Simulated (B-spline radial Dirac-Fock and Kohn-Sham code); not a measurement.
**How core holes in U⁺ decay**

System: U⁺ in the configuration [Rn] 5f2 7s2 7p1 (not the ground configuration).

Model: independent-particle rates on relativistic LDA orbitals of the hole state (multipoles up to L = 3, Coulomb Auger matrix elements, transition energies from Dirac-Fock). Program: a radial finite-basis atomic code.

Partial widths are in eV. Coster-Kronig decay leaves a hole in the same principal shell; its rates are the weakest part of the model, often 1.5 to 2.5 times too large and more for N holes. Holes without an open Auger channel, or with an unreliable SCF state, are not listed.

| hole | radiative | Auger | Coster-Kronig | total | fluorescence yield | lifetime (fs) |
| --- | --- | --- | --- | --- | --- | --- |
| K (1s) | 90.9 | 2.06 | 0 | 92.9 | 0.978 | 0.00708 |
| L1 (2s) | 2.46 | 2.24 | 11.6 | 16.3 | 0.151 | 0.0404 |
| L2 (2p1/2) | 4.24 | 3.11 | 1.18 | 8.52 | 0.497 | 0.0772 |
| L3 (2p3/2) | 3.58 | 4.59 | 0 | 8.17 | 0.438 | 0.0806 |
| M1 (3s) | 0.116 | 1.64 | 17.7 | 19.5 | 0.00595 | 0.0338 |
| M2 (3p1/2) | 0.126 | 1.75 | 12.9 | 14.8 | 0.00849 | 0.0444 |
| M3 (3p3/2) | 0.140 | 2.43 | 8.22 | 10.8 | 0.0130 | 0.0610 |
| M4 (3d3/2) | 0.179 | 3.30 | 0.256 | 3.73 | 0.0479 | 0.176 |
| M5 (3d5/2) | 0.166 | 3.53 | 0 | 3.69 | 0.0449 | 0.178 |
| N1 (4s) | 0.00666 | 0.435 | 14.1 | 14.6 | 0.000457 | 0.0452 |
| N2 (4p1/2) | 0.00835 | 0.467 | 12.6 | 13.1 | 0.000639 | 0.0504 |
| N3 (4p3/2) | 0.00595 | 0.527 | 8.15 | 8.69 | 0.000685 | 0.0758 |
| N4 (4d3/2) | 0.00403 | 0.635 | 5.64 | 6.28 | 0.000642 | 0.105 |
| N5 (4d5/2) | 0.00311 | 0.727 | 5.24 | 5.97 | 0.000520 | 0.110 |
| N6 (4f5/2) | 0.000121 | 0.204 | 0 | 0.204 | 0.000591 | 3.22 |
| N7 (4f7/2) | 0.000110 | 0.244 | 0 | 0.244 | 0.000450 | 2.70 |

Values without a named source are computed, but for edge energies of neutral atoms, which are taken from tables.
